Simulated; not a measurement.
Results of a calculation; reference values are marked as such.
At3+, 82 electrons, occupied as [Hg] 6p2.

Level of theory: scalar-relativistic Kohn-Sham, MS2 meta-GGA, spin-polarised, spherical densities, finite nucleus; open shells are filled with parallel spins first (spin-orbit coupling, left out, can overturn this in heavy ions); meta-GGA in the generalised Kohn-Sham scheme; Fermi nuclear charge, rms radius 5.5391 fm (a radial shooting solver on a logarithmic mesh with Libxc functionals).

Energy parts (hartree):
total: -22857.3681
kinetic: 26097.2981
electron-nucleus: -57170.7150
Hartree: 8624.7539
exchange-correlation: -408.7050

Orbitals (lengths in bohr, moments of r in powers of bohr; r(max) is where P^2 peaks; r(90%) holds 90 % of the orbital's charge):
orbital	occ.	eigenvalue (hartree)	<r^4>	r(max)	r(90%)
1s up	1	-3526.083	2.953e-07	0.009297	0.0281
1s down	1	-3526.081	2.953e-07	0.009297	0.0281
2s up	1	-640.6021	0.00004191	0.05429	0.100
2s down	1	-640.6017	0.00004191	0.05429	0.100
2p up	3	-544.9206	0.00003570	0.04556	0.0961
2p down	3	-544.9194	0.00003570	0.04556	0.0961
3s up	1	-157.3466	0.001491	0.1531	0.243
3s down	1	-157.3452	0.001491	0.1531	0.243
3p up	3	-130.1284	0.001697	0.1541	0.252
3p down	3	-130.1268	0.001697	0.1541	0.252
3d up	5	-103.6271	0.001306	0.1258	0.237
3d down	5	-103.6257	0.001306	0.1258	0.237
4s up	1	-38.04465	0.03168	0.3434	0.519
4s down	1	-38.04326	0.03168	0.3434	0.519
4p up	3	-29.11188	0.04286	0.3634	0.561
4p down	3	-29.11052	0.04286	0.3634	0.561
4d up	5	-19.14523	0.05640	0.3683	0.603
4d down	5	-19.14329	0.05639	0.3683	0.603
4f up	7	-8.27563	0.08092	0.3278	0.657
4f down	7	-8.27277	0.08089	0.3278	0.657
5s up	1	-7.98876	0.6915	0.7365	1.12
5s down	1	-7.98793	0.6927	0.7367	1.12
5p down	3	-5.43274	1.175	0.8203	1.28
5p up	3	-5.43201	1.181	0.8198	1.28
5d up	5	-2.57066	3.246	0.9618	1.65
5d down	5	-2.56119	3.117	0.9609	1.64
6s up	1	-1.76227	21.41	1.690	2.65
6s down	1	-1.69383	20.83	1.675	2.63
6p up	2	-1.21982	45.88	2.031	3.21
6p down	0	-1.14311	47.22	2.015	3.24

The highest occupied level is 6p up at -33.193 eV. The spin density at the nucleus is -13.67 e/bohr^3 (1s -0.67, 2s 0.58, 3s 1.22, 4s 1.41, 5s 6.62, 6s -22.83). The density falls to 0.001 e/bohr^3 at r = 3.75 bohr. For comparison, the ionisation energy in NIST's Atomic Spectra Database is 39.650 eV (semi-empirical). In exact Kohn-Sham theory the highest level is minus the ionisation energy, but local and semilocal functionals leave it too shallow, through self-interaction and a potential that decays too fast; potentials with the right tail come closer.

The run behind this took 0.28 s of wall time on one thread (processor not recorded).
